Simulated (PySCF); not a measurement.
Identify the unknown among the candidates.

All candidates are C3H5FSSi.

* Dipole: 1.82 D [PBE0/def2-SVPD]
* Polarisability: 79.2 au [PBE0/def2-SVPD]
* Rotational structure: rotational constants A, B, C: 2.969, 1.667, 1.392 GHz [GFN2-xTB]
* UV, strongest line: among the 8 lowest singlet transitions: S2 at 5.50 eV (225 nm, f = 0.043) [TDDFT PBE0/def2-SVPD]
* 13C NMR: chemical shifts (computed TMS as zero) by class: 104.0 (1 C), 86.1 (1 C), 11.5 (1 C) ppm [GIAO PBE0/pcSseg-1]
* UV, first state: lowest singlet excitation: 5.14 eV (241 nm, f = 0.009) [TDDFT PBE0/def2-SVPD]
* Triplet: lowest triplet excitation (Tamm–Dancoff): 4.74 eV [TDA PBE0/def2-SVPD]

The electronic properties come from PySCF, for the isolated species, density fitting. Levels stand in brackets. One conformer (not necessarily the lowest) at the GFN2-xTB geometry, without solvent, vibrations or thermal averaging. Each NMR value is the plain mean over a class of atoms that symmetry, rotation or inversion makes alike.

Question: Which candidate is it?
A. `F[Si@@H]1CC=CS1`
B. `C#C[Si@@H](F)SC`
C. `F[Si@H]1C=CSC1`
D. `FCC1=C[SiH2]S1`

Answer: B. It is `C#C[Si@@H](F)SC`. Numbering: `[CH:1]#[C:2][Si@@H:3]([F:4])[S:5][CH3:6]`. Its formula, C3H5FSSi, gives 2 degrees of unsaturation: 0 rings and 2 π bonds in the structure found. 3 carbons fall into 3 classes; from least to most shielded: terminal alkyne carbon [C1] (104.0 ppm), alkyne carbon [C2] (86.1 ppm), S-methyl carbon [C6] (11.5 ppm). S1 is mainly HOMO→LUMO (weight 0.85); the largest Löwdin shares of the orbital it empties are 0.71 on the sulfur bonded to C and Si, 0.10 on the S-methyl carbon and 0.06 on the fluorine-bound silicon, of the orbital it fills 0.24 on the fluorine-bound silicon, 0.22 on the alkyne carbon, 0.21 on the terminal alkyne carbon and 0.10 on the sulfur bonded to C and Si. The optimised geometry has point group C1 and is an asymmetric top.

The others, at the same levels:
- `F[Si@@H]1CC=CS1` fails: its computed 13C shifts are 133.8 (1 C), 128.7 (1 C), 25.7 (1 C) ppm, lowest triplet excitation (Tamm–Dancoff) is 3.86 eV (against 4.74 eV) and strongest line among the 8 lowest singlet transitions is S5 at 6.54 eV (189 nm, f = 0.064) (against S2 at 5.50 eV).
- `F[Si@H]1C=CSC1` fails: its computed 13C shifts are 167.4 (1 C), 116.5 (1 C), 17.3 (1 C) ppm, lowest singlet excitation is 4.74 eV (261 nm, f = 0.103) (against 5.14 eV) and lowest triplet excitation (Tamm–Dancoff) is 3.43 eV (against 4.74 eV).
- `FCC1=C[SiH2]S1` fails: its computed 13C shifts are 175.6 (1 C), 114.4 (1 C), 87.2 (1 C) ppm, lowest singlet excitation is 4.34 eV (286 nm, f = 0.006) (against 5.14 eV) and lowest triplet excitation (Tamm–Dancoff) is 3.52 eV (against 4.74 eV).

Each candidate is one conformer, not necessarily the lowest. The conformers computed, where there is a choice (atom-mapped SMILES and torsion angles):
- `[CH:1]#[C:2][Si@@H:3]([F:4])[S:5][CH3:6]`: C2–Si3–S5–C6 -66°
- `[F:1][CH2:2][C:3]1=[CH:4][SiH2:5][S:6]1`: F1–C2–C3–C4 0°

Wall-clock times with 11 atoms in the input: PBE0/pcSseg-1 NMR shielding (4 runs), 26 to 37 s each; TDDFT PBE0/def2-SVPD (4 runs), 34 to 45 s each. They ran on one thread of Arm Neoverse N1. Each time covers all that its run computed. The hosts were shared, so the times are rough.
